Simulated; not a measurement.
The numbers below are computed, except where a source is named.
Species: Nd3+. Configuration: [Xe] 4f2 6p1 (not the ground configuration). Level of theory: Dirac Kohn-Sham, PBE, spin-unpolarised, spherical densities, finite nucleus; open shells are shared between the two j in proportion to 2j + 1; Fermi nuclear charge, rms radius 4.9123 fm (a radial shooting solver on a logarithmic mesh with Libxc functionals).

Unscreened Slater integrals over Kohn-Sham orbitals (hartree). Large and small components are both included.

| integral | value |
|---|---|
| F0(6p3/2,6p3/2) | 0.24220 |
| F2(6p3/2,6p3/2) | 0.13405 |
| F0(6p3/2,6p1/2) | 0.24615 |
| G2(6p3/2,6p1/2) | 0.13532 |
| F0(6p3/2,4f7/2) | 0.31694 |
| F2(6p3/2,4f7/2) | 0.051288 |
| G2(6p3/2,4f7/2) | 0.013639 |
| G4(6p3/2,4f7/2) | 0.012651 |
| F0(6p3/2,4f5/2) | 0.31712 |
| F2(6p3/2,4f5/2) | 0.050907 |
| G2(6p3/2,4f5/2) | 0.013523 |
| G4(6p3/2,4f5/2) | 0.012542 |
| F0(6p1/2,6p1/2) | 0.25042 |
| F0(6p1/2,4f7/2) | 0.32688 |
| G4(6p1/2,4f7/2) | 0.013490 |
| F0(6p1/2,4f5/2) | 0.32706 |
| G2(6p1/2,4f5/2) | 0.014447 |
| F0(4f7/2,4f7/2) | 1.0158 |
| F2(4f7/2,4f7/2) | 0.48564 |
| F4(4f7/2,4f7/2) | 0.30520 |
| F6(4f7/2,4f7/2) | 0.21970 |
| F0(4f7/2,4f5/2) | 1.0198 |
| F2(4f7/2,4f5/2) | 0.48756 |
| F4(4f7/2,4f5/2) | 0.30641 |
| G2(4f7/2,4f5/2) | 0.48670 |
| G4(4f7/2,4f5/2) | 0.30590 |
| G6(4f7/2,4f5/2) | 0.22021 |
| F0(4f5/2,4f5/2) | 1.0238 |
| F2(4f5/2,4f5/2) | 0.48953 |
| F4(4f5/2,4f5/2) | 0.30767 |

Timing: the run behind this took 0.21 s on one thread (processor not recorded).
